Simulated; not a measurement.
Coulomb parameter of the 5f shell of the neptunium ion Np2+ in the model configuration [Rn] 5f3 6d2, as a second difference U = [E(n + 1) + E(n - 1) - 2 E(n)] / (1)^2 with all orbitals relaxed. "Bare": the charge of the atom changes with n. "Screened": the 6d shell takes up the change at fixed total charge, which measures U(5f,5f) + U(6d,6d) - 2 U(5f,6d). Calculated with a radial shooting solver on a logarithmic mesh with Libxc functionals: Dirac Kohn-Sham, PBEsol, spin-unpolarised, spherical densities, point nucleus; open shells are shared between the two j in proportion to 2j + 1. Estimate both.

Answer. U(bare) = 12.735 eV, U(screened by 6d) = 2.346 eV.

Time and hardware: 5 timed runs behind this took 0.17 to 0.21 s of wall time each (median 0.18 s), on one thread (processor not recorded).
